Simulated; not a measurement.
`CC[CH2][ZnH]` + H₂ → `[ZnH2]` + `CCC`  (hydrogenolysis of a Zn–C bond)

Gas-phase electronic energies from the program, PBE0-D4/def2-TZVP geometries. CCSD(T)/CBS is the MP2 limit (def2-TZVPP, def2-QZVPP) plus CCSD(T) − MP2 in def2-TZVPP, frozen cores. This one scheme is used for every species. DFT in def2-TZVPP. Scalar relativity is left out up to krypton. Each species was taken in one conformer, which may not be the lowest.

```
             level  ΔE (kJ/mol)
            PBE-D4        -43.3
           PBE0-D4        -50.6
            B2PLYP        -53.0
               PBE        -48.4
     HF/def2-TZVPP        -85.2
SCS-MP2/def2-TZVPP        -47.6
CCSD(T)/def2-TZVPP        -48.2
SCS-MP2/def2-QZVPP        -45.5
```

Q: What does CCSD(T)/CBS give? (Estimate.)

A: the program gave: -44.2 kJ/mol. The listed levels differ from it by 0.9, -6.4, -8.8, -4.2, -41.0, -3.4, -4.0, -1.3 kJ/mol.

Largest T1 diagnostic among the species: 0.016.

The D4 term adds +8.3 kJ/mol with B3LYP and +4.5 kJ/mol with PBE0; it sums over pairs of atoms, weighted by their polarisabilities, and B3LYP, whose exchange is more repulsive, gets the larger term. From PBE to PBE0 (25 % exact exchange), in def2-TZVPP and without D4, ΔE moves by −6.7 kJ/mol. In def2-TZVPP, CCSD(T) changes the Hartree–Fock value by +37.0 kJ/mol (the triples alone add +6.5 kJ/mol) and MP2 by +46.4 kJ/mol.

B3LYP here is the variant with VWN-RPA as its local correlation; programs differ in this.

Wall times of runs on species here (2 to 12 atoms): CCSD(T)/def2-QZVPP single point, 0.15 s on 2 threads; PBE-D4/def2-TZVPP single point (4 runs), 0.1 to 3.1 s each on 2 to 4 threads; PBE0-D4/def2-TZVP vibrational analysis (3 runs), 0.15 s to 1.7 min each on 2 threads; CCSD(T)/def2-TZVPP single point (2 runs), 0.1 to 55 s each on 2 threads. The processor was Arm Neoverse V1 (where recorded). Some hosts were shared, so the times are rough. The program was a development build.
